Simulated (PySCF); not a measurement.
**Si2GeH6ClO2F**

The system: Si2GeH6ClO2F, a molecule drawn to mimic a surface site (built as: Si site whose three back bonds go to OSiH3, OGeH3, F; end group Cl); neutral, singlet. The structure, one conformer, was relaxed in the gas phase by PBE0-D3(BJ)/def2-SVP. No frequency run checks that it is a minimum.

SMILES: F[Si](Cl)(O[SiH3])[O][GeH3]

```xyz
13

Si    0.209    0.364    1.278
O    -0.769   -0.445    0.259
Si   -1.677   -1.818   -0.012
O     1.141    1.405    0.466
Ge    1.498    1.674   -1.271
F    -0.688    1.168    2.341
Cl    1.338   -0.962    2.347
H    -1.390   -2.292   -1.395
H    -1.309   -2.873    0.975
H    -3.122   -1.480    0.116
H     1.557    0.304   -1.965
H     2.853    2.389   -1.291
H     0.372    2.548   -1.841
```
Atom numbers follow the order of the file, from 1.

Shieldings: GIAO PBE0/pcSseg-1. Shifts are against computed references at the same level: H TMS (σ 31.27 ppm), Si TMS (σ 352.0 ppm). Core levels by delta-SCF with SCAN, pcX-2 on the ionised atom and pcseg-1 elsewhere, spin-free X2C (2p3/2 is the spin-free 2p value less a third of a first-order spin-orbit splitting); from the vacuum level, for chosen atoms.

Q: Give the shieldings and core levels atom by atom.

A: 
```json
{"atoms": "Si1", "bonded to": "1 Cl + 1 F + 2 O", "σ (ppm)": "422.1", "δ (ppm)": "-70.1", "core level (eV)": "2p3/2 109.38"}
{"atoms": "O2", "bonded to": "2 Si", "σ (ppm)": "278.3", "δ (ppm)": "-", "core level (eV)": "1s 538.55"}
{"atoms": "Si3", "bonded to": "1 O + 3 H", "σ (ppm)": "386.2", "δ (ppm)": "-34.2", "core level (eV)": "-"}
{"atoms": "O4", "bonded to": "1 Ge + 1 Si", "σ (ppm)": "292.0", "δ (ppm)": "-", "core level (eV)": "1s 538.09"}
{"atoms": "Ge5", "bonded to": "1 O + 3 H", "σ (ppm)": "1405.2", "δ (ppm)": "-", "core level (eV)": "-"}
{"atoms": "F6", "bonded to": "1 Si", "σ (ppm)": "300.3", "δ (ppm)": "-", "core level (eV)": "1s 692.62"}
{"atoms": "Cl7", "bonded to": "1 Si", "σ (ppm)": "912.4", "δ (ppm)": "-", "core level (eV)": "2p3/2 206.26"}
{"atoms": "H8 H9 H10", "bonded to": "1 Si", "σ (ppm)": "26.24", "δ (ppm)": "5.03", "core level (eV)": "-"}
{"atoms": "H11 H12 H13", "bonded to": "1 Ge", "σ (ppm)": "26.04", "δ (ppm)": "5.23", "core level (eV)": "-"}
```

Values are those of this one static structure, with the three H of a rotating XH3 group averaged; atoms that internal rotation interchanges would show their mean in an NMR spectrum.

Q: Which of O2, O4 holds its core electrons tightest, and by how much against the loosest?

A: O2 (bonded to 2 Si), by 0.46 eV over O4 (bonded to 1 Ge + 1 Si).

Q: By CAM-B3LYP/def2-SVPD (TDDFT singlets, Tamm-Dancoff triplets, ionisation by delta-SCF), where does absorption start, and what does vertical ionisation take?

A: The lowest singlet lies at 7.48 eV (f 0.006), the strongest of the first 6 at 8.31 eV (f 0.060), the lowest triplet at 7.07 eV; vertical ionisation takes 11.29 eV.

Shieldings and excitations lack spin-orbit coupling, which matters at and next to atoms heavier than Zn.

The 3 runs behind this took 9.3 min in all, one thread each of Arm Neoverse V1 on a shared host, launched as `OMP_NUM_THREADS=1 python cluster_run.py task.json out`.
